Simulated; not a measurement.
Valence configurations of Rf I (all share [Rn]). Calculated with a radial shooting solver on a logarithmic mesh with Libxc functionals: scalar-relativistic Kohn-Sham, PBE, spin-polarised, spherical densities, point nucleus; open shells are filled with parallel spins first (spin-orbit coupling, left out, can overturn this in heavy ions). Energies are relative to 5f14 6d2 7s2; eigenvalues in eV for spin up.

valence               E (eV)  moment (Bohr magnetons)    e(5f)    e(6d)   e(7p)    e(7s)
5f14 6d2 7s2           0.000                        2  -17.383   -2.484       -   -6.228
5f14 6d2 7s1.5 7p0.5   1.889                        3  -18.255   -3.295  -1.867   -6.986
5f14 6d3 7s1           2.336                        4  -16.446   -2.366       -   -6.289
5f13.5 6d2 7s2 7p0.5   8.780                        3  -21.554   -4.011  -1.887   -7.298
5f13 6d2 7s2 7p1      19.246                        4  -25.884   -5.645  -2.409   -8.370
5f12 6d2 7s2 7p2      45.464                        6  -34.854   -9.099  -3.427  -10.474
5f12 6d1.5 7s1 7p3.5  54.875                        7  -38.189  -11.595  -4.556  -12.359
5f11.5 6d2 7s2 7p2.5  61.303                        7  -39.457  -10.889  -3.918  -11.502
5f11.5 6d2 7s1 7p3.5  67.776                        8  -41.097  -12.354  -4.612  -12.666
5f11.5 6d2 7s0.5 7p4  72.721                        7  -42.074  -13.030  -4.849  -13.056

NIST lists [Rn] 5f14 6d2 7s2 as the ground configuration; this level of theory agrees among the configurations tried. The energies are those of spherical high-spin densities, not of single terms.

Timing: 10 timed runs behind this took 0.35 to 0.38 s of wall time each (median 0.37 s), on one thread (processor not recorded).
